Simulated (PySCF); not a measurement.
Cost against size for one kind of job: PySCF, GIAO PBE0/pcSseg-1 NMR shielding, non-relativistic, gas phase; work: shieldings, ring-centre shieldings, charges and field gradients. Hardware: one thread of an Arm Neoverse V1, shared host. The host was shared with other jobs, so the times are rough.

| species (SMILES) | atoms | electrons | basis functions | SCF cycles | wall time |
| --- | --- | --- | --- | --- | --- |
| CC(=O)c1ccnnc1 | 15 | 64 | 183 | 15 | 30 s |
| CCC[C@@H]1CCS1 | 19 | 64 | 186 | 12 | 32 s |
| [SiH3][N]([GeH3])C1CC1 | 17 | 82 | 188 | 11 | 32 s |
| CCC1(F)OCOCO1 | 18 | 72 | 198 | 14 | 30 s |
| CC1C=CP(CO)C=C1 | 20 | 76 | 215 | 14 | ? |
| COC1C=CP(C)C=C1 | 20 | 76 | 215 | 14 | 40 s |
| C=CP1CC=C(OC)C1 | 20 | 76 | 215 | 14 | 45 s |
| CC(C)Pc1ccoc1 | 20 | 76 | 215 | 14 | 38 s |
| Cc1occ(C(C)C)p1 | 20 | 76 | 215 | 14 | 42 s |
| C=C[Si@H]1S[SiH2][SiH2][GeH2]1 | 17 | 112 | 221 | 12 | 53 s |
| CCn1nc(C)c(OC)n1 | 21 | 76 | 225 | 14 | 43 s |
| C=CCC1([SiH2]N=C)CC1 | 22 | 76 | 225 | 14 | ? |
| S=P1(C2CC2)C=CCC=C1 | 21 | 90 | 239 | 14 | 54 s |
| C=CC1=C[P@@](C)(=S)C=C1C | 21 | 90 | 239 | 14 | 52 s |

Q: Estimate the withheld figures.

A: `CC1C=CP(CO)C=C1`: 40 s; `C=CCC1([SiH2]N=C)CC1`: 48 s.
